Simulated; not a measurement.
Eu2+, 61 electrons, occupied as [Xe] 4f7.

Calculated with a radial shooting solver on a logarithmic mesh with Libxc functionals: scalar-relativistic Kohn-Sham, exchange-only B88, spin-unpolarised, spherical densities, finite nucleus; Fermi nuclear charge, rms radius 5.1115 fm.

Energy parts (eV):
total: -294977.62
kinetic: 316069.26
electron-nucleus: -718284.26
Hartree: 113746.96
exchange: -6509.59

Orbitals (lengths in bohr, moments of r in powers of bohr):
orbital  occ.  eigenvalue (eV)   <1/r>      <r^4>
1s          2        -48381.09   70.22  1.225e-06
2s          2        -7955.345   16.27  0.0001961
2p          6        -7090.282   15.23  0.0001459
3s          2        -1759.849   5.963   0.007644
3p          6        -1490.587   5.614   0.008003
3d         10        -1130.325   5.328   0.006421
4s          2        -358.9657   2.507     0.1903
4p          6        -270.3899   2.305     0.2503
4d         10        -146.9695   2.025     0.4041
4f          7         -14.9406   1.412      5.169
5s          2         -57.0309  0.9588      6.839
5p          6         -36.1017  0.8037      13.91
5d          0         -12.7537  0.4958      110.0
6s          0         -13.4191  0.3527      301.8

The highest occupied level is 4f at -14.941 eV. The density falls to 0.001 e/bohr^3 at r = 3.51 bohr.

Time and hardware: the calculation behind this took 0.14 s of wall time on one thread (processor not recorded).
